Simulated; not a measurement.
Two isomers of CH7ClO3Si2: A = `O[SiH](O)C[SiH](O)Cl`, B = `C[Si@@H](O)O[Si@H](O)Cl`.

Program: an electronic-structure code. Geometries: PBE0-D4/def2-TZVP. ΔE: electronic, gas phase. CBS: MP2 limit from def2 TZ/QZ plus the TZ coupled-cluster correction, frozen cores. DFT in def2-TZVPP. B3LYP here is the variant with VWN-RPA as its local correlation; programs differ in this. Each species was taken in one conformer, which may not be the lowest.

(1) Which isomer does CCSD(T)/CBS put lower? Give the gap. (An estimate is asked.)

(2) Give E(B) − E(A) in kcal/mol with CCSD/def2-TZVPP, B3LYP-D4, B3LYP, PBE-D4, CCSD(T)/def2-TZVPP, PBE0-D4, r2SCAN-D4. (Estimate.)

Largest T1 diagnostic: 0.011.

## Answers

(1) The calculation gave: B, by 24.0 kcal/mol.

(2) Computed: CCSD/def2-TZVPP -25.2, B3LYP-D4 -24.5, B3LYP -25.6, PBE-D4 -20.7, CCSD(T)/def2-TZVPP -24.1, PBE0-D4 -22.0, r2SCAN-D4 -24.0. None reverses the order clearly.

In def2-TZVPP, CCSD(T) changes the Hartree–Fock value by +6.6 kcal/mol (the triples alone add +1.0 kcal/mol) and MP2 changes it by +6.9 kcal/mol. The D4 term adds +1.1 kcal/mol with B3LYP and +0.6 kcal/mol with PBE0; it sums over pairs of atoms, weighted by their polarisabilities, and B3LYP, whose exchange is more repulsive, gets the larger term.

Wall-clock times of runs on species here (14 atoms): PBE0-D4/def2-TZVPP single point (2 runs), 9.5 s each; PBE0-D4/def2-TZVP relaxation (2 runs), 84 s to 2.8 min each. They ran on one NVIDIA H100 GPU, with 2 threads of AMD EPYC 7R13. The hosts and some GPUs were shared, and the program was a development build.
